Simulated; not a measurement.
Reaction R1 → P1 + P2, each structure at its B3LYP-D3(BJ)/def2-TZVP stationary point, reached from a drawn start (curvature not checked).
R1: F2MoO2 (SMILES [O]=[Mo](=[O])([F])[F]), charge 0, multiplicity 1.
P1, FMoO2 (SMILES [O]=[Mo](=[O])[F]) (charge 0, multiplicity 2):
```xyz
4

Mo     0.0042     0.0085    -0.2602
O      1.6545     0.0835     0.0782
O     -0.7388     1.4825     0.0846
F     -0.9200    -1.5745     0.0975
```
P2: F atom, charge 0, multiplicity 2.

```json
[
 {"level": "HF/def2-SVP", "reaction energy (kcal/mol)": "67.22", "cost": "-"},
 {"level": "HF/def2-TZVPP", "reaction energy (kcal/mol)": "73.43", "cost": "-"},
 {"level": "SVWN5/def2-TZVPP", "reaction energy (kcal/mol)": "162.87", "cost": "×0.8"},
 {"level": "PBE/def2-TZVPP", "reaction energy (kcal/mol)": "141.20", "cost": "×1"},
 {"level": "BLYP/def2-TZVPP", "reaction energy (kcal/mol)": "136.95", "cost": "×1"},
 {"level": "revPBE/def2-TZVPP", "reaction energy (kcal/mol)": "134.65", "cost": "×1"},
 {"level": "B97M-V/def2-TZVPP", "reaction energy (kcal/mol)": "136.72", "cost": "×4"},
 {"level": "B3LYP/def2-TZVPP", "reaction energy (kcal/mol)": "130.78", "cost": "×2"},
 {"level": "PBE0/def2-TZVPP", "reaction energy (kcal/mol)": "130.27", "cost": "×2"},
 {"level": "BHLYP/def2-TZVPP", "reaction energy (kcal/mol)": "117.37", "cost": "×2"},
 {"level": "wB97X-V/def2-TZVPP", "reaction energy (kcal/mol)": "132.81", "cost": "×5"},
 {"level": "wB97M-V/def2-TZVPP", "reaction energy (kcal/mol)": "131.31", "cost": "×5"},
 {"level": "MP2/def2-SVP", "reaction energy (kcal/mol)": "198.63", "cost": "-"},
 {"level": "MP2/def2-QZVPP", "reaction energy (kcal/mol)": "196.47", "cost": "-"},
 {"level": "SCS-MP2/def2-SVP", "reaction energy (kcal/mol)": "192.31", "cost": "-"},
 {"level": "SCS-MP2/def2-QZVPP", "reaction energy (kcal/mol)": "193.19", "cost": "-"},
 {"level": "CCSD/def2-TZVPP", "reaction energy (kcal/mol)": "121.42", "cost": "-"},
 {"level": "CCSD/def2-QZVPP", "reaction energy (kcal/mol)": "123.42", "cost": "-"},
 {"level": "CCSD(T)/def2-TZVPP", "reaction energy (kcal/mol)": "131.17", "cost": "×40"},
 {"level": "CCSD(T)/def2-QZVPP", "reaction energy (kcal/mol)": "133.20", "cost": "×900*"}
]
```

P less R. No zero-point or thermal terms; singlets are restricted closed shells; open shells are unrestricted; no spin–orbit coupling. The spin states of the d-block species are the ones drawn and need not be the lowest.

Cores are frozen in the correlated methods.

Doubts at one or more of the structures used: a spin-contaminated determinant (HF/def2-SVP, HF/def2-TZVPP, MP2/def2-SVP, MP2/def2-QZVPP, SCS-MP2/def2-SVP, SCS-MP2/def2-QZVPP, CCSD/def2-TZVPP, CCSD/def2-QZVPP, CCSD(T)/def2-TZVPP, CCSD(T)/def2-QZVPP); T1 above 0.05 (CCSD/def2-TZVPP, CCSD/def2-QZVPP, CCSD(T)/def2-TZVPP, CCSD(T)/def2-QZVPP).

Programs: an electronic-structure code (Gaussian basis) for Hartree–Fock, density functionals and correlated methods. Each number belongs to the level named beside it. Elements past Kr take the def2 small-core potentials, without spin–orbit coupling.

Costs are rough ratios of core time to PBE/def2-TZVPP (about 4 s over the structures, on one shared machine); a dash marks a level with no comparable run of its own. A star marks coupled-cluster runs past 200 virtual orbitals, where the program's memory plan changes under this machine's limit, so their costs aren't comparable with smaller runs.

The program is a first-principles code.
